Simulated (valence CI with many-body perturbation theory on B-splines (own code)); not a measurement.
Values are calculated unless marked as measured or tabulated.
Fr LXXV: magnetic and hyperfine properties of the levels

Method: configuration interaction combined with many-body perturbation theory (CI+MBPT): three valence electrons over a frozen Dirac-Fock core [Ne], a basis of 11 s, 11 p, 9 d, 7 f, 5 g, 2 h, 1 i functions for each j, with the one-electron correlation potential Σ1 (screened to all orders), the two-electron term Σ2, the three-electron term Σ3, Breit, model QED; selected single and double excitations, second order for the rest (own B-spline code, finite nucleus).

The last digits are not significant, and no measured levels were compared; by estimate large intervals hold to a few tenths of a per cent, small ones and those within an open d or f shell to about a per cent.

A/g_I is the dipole constant over the nuclear g factor μ/I (μ in nuclear magnetons, uniformly magnetised nucleus), B/Q the quadrupole constant per barn. Both hold the static response of the core; the bare values leave it out. Large factors of s and p1/2 electrons are usually good to 5 to 10 %; those of open d and f shells near neutrality can be off by tens of per cent, and small factors of p3/2, d and f electrons come from cancelling terms and can be off by a factor of two or in sign, in half-filled shells by more. B is blank for J = 1/2, where it vanishes, and for nearly pure S terms. Energies count from the lowest level.

Levels are named by their leading jj configuration (3d3/2^4 stands for four electrons in 3d with j = 3/2), which in mixed levels can hold well under half, so a name can repeat and another be missing. Letters in brackets count levels of one name in rising energy.

| Level | E (eV) | g | A/g_I (MHz) | A/g_I bare | B/Q (MHz/b) | B/Q bare |
| --- | --- | --- | --- | --- | --- | --- |
| (3s^2 3p1/2) J=1/2 | 0.0 | 0.638 | 4600000 | 4520000 |  |  |
| (3s 3p1/2^2) J=1/2 | 220.1 | 2.045 | 1.32e+07 | 1.29e+07 |  |  |
| (3s^2 3p3/2) J=3/2 | 797.6 | 1.314 | 392000 | 390000 | 808000 | 799000 |
| (3s 3p1/2 3p3/2) J=3/2 [a] | 978.6 | 1.604 | 2750000 | 2700000 | 660000 | 652000 |
| (3s 3p1/2 3p3/2) J=5/2 | 1001.6 | 1.320 | 3760000 | 3700000 | 713000 | 705000 |
| (3s 3p1/2 3p3/2) J=3/2 [b] | 1024.3 | 0.968 | 455000 | 454000 | 326000 | 324000 |
| (3s 3p1/2 3p3/2) J=1/2 | 1039.1 | 1.284 | -5250000 | -5140000 |  |  |
| (3s^2 3d3/2) J=3/2 | 1088.4 | 0.832 | 37100 | 45600 | 212000 | 214000 |
| (3s 3p1/2 3d3/2) J=3/2 [a] | 1233.1 | 0.753 | -606000 | -587000 | 298000 | 299000 |
| (3s^2 3d5/2) J=5/2 | 1247.6 | 1.185 | 119000 | 123000 | 164000 | 166000 |
| (3p1/2^2 3p3/2) J=3/2 | 1251.1 | 1.020 | 431000 | 431000 | 507000 | 503000 |
| (3s 3p1/2 3d3/2) J=5/2 | 1260.0 | 1.004 | 3670000 | 3600000 | 95000 | 99000 |
| (3s 3p1/2 3d3/2) J=1/2 | 1293.9 | 0.409 | -5580000 | -5470000 |  |  |
| (3s 3p1/2 3d3/2) J=3/2 [b] | 1306.2 | 1.262 | 3130000 | 3080000 | 193000 | 192000 |
| (3s 3p1/2 3d5/2) J=5/2 [a] | 1433.2 | 1.344 | 1220000 | 1210000 | 155000 | 157000 |
| (3s 3p1/2 3d5/2) J=7/2 | 1452.2 | 1.225 | 2600000 | 2560000 | 80500 | 84300 |
| (3s 3p1/2 3d5/2) J=5/2 [b] | 1464.4 | 1.029 | -36100 | -27400 | 157000 | 159000 |
| (3s 3p1/2 3d5/2) J=3/2 | 1468.9 | 1.111 | -3300000 | -3230000 | 89200 | 91100 |
| (3p1/2^2 3d3/2) J=3/2 | 1502.9 | 0.774 | 215000 | 216000 | 143000 | 146000 |
| (3p1/2^2 3d5/2) J=5/2 | 1696.2 | 1.184 | 71300 | 80600 | 132000 | 135000 |
| (3s 3p3/2^2) J=5/2 | 1789.6 | 1.434 | 2960000 | 2910000 | 103000 | 102000 |
| (3s 3p3/2^2) J=1/2 | 1836.3 | 1.940 | 1.33e+07 | 1.30e+07 |  |  |
| (3s 3p3/2^2) J=3/2 | 1845.0 | 1.184 | -2190000 | -2140000 | -81600 | -80700 |
| (3p1/2 3p3/2^2) J=5/2 | 2025.4 | 1.183 | 1910000 | 1890000 | 47800 | 47500 |
| (3p1/2 3p3/2^2) J=3/2 | 2034.6 | 1.424 | 133000 | 143000 | -15100 | -15200 |
| (3p1/2 3p3/2^2) J=1/2 | 2054.2 | 1.277 | 8350000 | 8200000 |  |  |
| (3s 3p3/2 3d3/2) J=3/2 [a] | 2058.2 | 1.255 | 939000 | 931000 | 22800 | 20000 |
| (3s 3p3/2 3d3/2) J=1/2 [a] | 2061.6 | 1.532 | 1950000 | 1920000 |  |  |
| (3s 3p3/2 3d3/2) J=7/2 | 2066.7 | 1.202 | 2130000 | 2100000 | 918000 | 912000 |
| (3s 3p3/2 3d3/2) J=5/2 [a] | 2067.4 | 1.171 | 887000 | 880000 | 404000 | 399000 |
| (3s 3p3/2 3d3/2) J=3/2 [b] | 2103.8 | 0.992 | 722000 | 717000 | -407000 | -401000 |
| (3s 3p3/2 3d3/2) J=5/2 [b] | 2117.2 | 0.976 | -316000 | -302000 | 413000 | 413000 |
| (3s 3p3/2 3d3/2) J=1/2 [b] | 2126.0 | 0.612 | 3270000 | 3210000 |  |  |
| (3s 3p3/2 3d5/2) J=9/2 | 2205.6 | 1.314 | 1640000 | 1620000 | 981000 | 974000 |
| (3s 3p3/2 3d5/2) J=5/2 [a] | 2232.8 | 1.338 | 2510000 | 2470000 | -436000 | -431000 |
| (3s 3p3/2 3d5/2) J=7/2 [a] | 2242.2 | 1.258 | 1080000 | 1070000 | 445000 | 443000 |
| (3s 3p3/2 3d5/2) J=3/2 [a] | 2247.7 | 1.131 | -1270000 | -1240000 | -461000 | -457000 |
| (3p1/2 3p3/2 3d3/2) J=5/2 [a] | 2266.3 | 0.944 | 1220000 | 1210000 | -58400 | -56300 |
| (3s 3p3/2 3d5/2) J=7/2 [b] | 2267.4 | 1.190 | -283000 | -269000 | 472000 | 472000 |
| (3p1/2 3p3/2 3d3/2) J=3/2 [a] | 2276.7 | 0.884 | 727000 | 720000 | -445000 | -440000 |

Cost: the calculation behind this took 96 s of wall time on one thread of AMD EPYC 7B13 (Zen 3). The host was shared, so the time is rough.
